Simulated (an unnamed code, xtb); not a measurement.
Relative energy of two isomers of C2H8GaN

We compare a, `C[CH2][GaH][NH2]`, a singlet, with b, `C[N](C)[GaH2]`, a singlet. Both are isolated molecules in the gas phase, relaxed with PBE0-D4/def2-SVP; the shapes shown needn't be the lowest conformers.

a (Å):

```xyz
12

C    -0.9574    0.6719   -0.1458
C     0.3200    0.8605    0.6682
Ga    1.6536   -0.5795    0.4629
N     3.4150   -0.1674    0.6194
H    -1.4600   -0.2783    0.0964
H    -1.6875    1.4789    0.0334
H    -0.7561    0.6564   -1.2291
H     0.8043    1.8218    0.4259
H     0.0791    0.9168    1.7454
H     1.3321   -2.0896    0.1772
H     3.7754    0.7626    0.7960
H     4.1652   -0.8441    0.5497
```

b (Å):

```yaml
atoms:
  - { symbol: C, position_ang: [-0.1607, 1.3132, -0.4663] }
  - { symbol: C, position_ang: [0.7332, -0.1970, 1.1794] }
  - { symbol: Ga, position_ang: [-0.7514, -1.4648, -0.9359] }
  - { symbol: N, position_ang: [-0.0275, -0.0536, -0.0344] }
  - { symbol: H, position_ang: [-0.7471, 1.3770, -1.3951] }
  - { symbol: H, position_ang: [-0.6688, 1.9387, 0.2950] }
  - { symbol: H, position_ang: [0.8248, 1.7830, -0.6585] }
  - { symbol: H, position_ang: [0.2707, 0.3529, 2.0236] }
  - { symbol: H, position_ang: [1.7637, 0.1965, 1.0693] }
  - { symbol: H, position_ang: [0.8100, -1.2546, 1.4731] }
  - { symbol: H, position_ang: [-1.5441, -1.1141, -2.2369] }
  - { symbol: H, position_ang: [-0.5028, -2.8771, -0.3132] }
```

Runs give these differences E(b) − E(a): GFN2-xTB −1.8 kcal/mol; HF/STO-3G +2.5 kcal/mol (at GFN2-xTB geometries); r2SCAN-D4/def2-SVP +13.7 kcal/mol (at GFN2-xTB geometries).

Question: Estimate which is lower in electronic energy at CCSD(T)/def2-SVP + ΔMP2/def2-TZVPP, and by roughly how much.

Answer: The CCSD(T)/def2-SVP + ΔMP2/def2-TZVPP calculation puts structure a lower, by 18.7 kcal/mol.

The same difference at several levels:

```csv
level,geometry,E(b) − E(a) (kcal/mol),departure from the last row (kcal/mol),"job, with rough time for the two"
GFN2-xTB,GFN2-xTB,−1.8,−20.6,optimisation
HF/STO-3G,GFN2-xTB,+2.5,−16.2,"single point, 0.48 s"
r2SCAN-D4/def2-SVP,GFN2-xTB,+13.7,−5.1,"single point, 5 s"
PBE0-D4/def2-SVP,PBE0-D4/def2-SVP,+14.7,−4.1,"optimisation, 71 s"
HF/def2-SVP,PBE0-D4/def2-SVP,+14.9,−3.8,part of the CCSD(T) run
MP2/def2-SVP,PBE0-D4/def2-SVP,+15.8,−2.9,part of the CCSD(T) run
CCSD(T)/def2-SVP,PBE0-D4/def2-SVP,+13.9,−4.8,single point
CCSD(T)/def2-SVP + ΔMP2/def2-TZVPP,PBE0-D4/def2-SVP,+18.7,,"single point, 41 s"
```

As drawn, b has 2 C–N, 1 C–H, 1 Ga–H in place of 1 C–C, 1 C–Ga, 2 N–H.

GFN2-xTB puts the two in the other order. The largest departure from CCSD(T)/def2-SVP + ΔMP2/def2-TZVPP is that of GFN2-xTB, 20.6 kcal/mol. The last row adds to CCSD(T) the change of the MP2 difference between the two basis sets, here +4.8 kcal/mol, a large step that makes the value less sure.

With thermal terms from frequencies at re-optimised GFN2-xTB minima (ideal gas, soft modes damped towards free rotors, one conformer each, 298.15 K, 1 atm): the zero-point term adds −0.5 kcal/mol; ΔH is +17.6 and ΔG +19.6 kcal/mol.

The correlated steps freeze 12 core orbitals; the filled d shell of Ga is correlated, in a basis made for valence electrons. Codes used: unnamed code, xtb 6.7.1; the last row on 2 threads of Arm Neoverse V1 on a shared host.
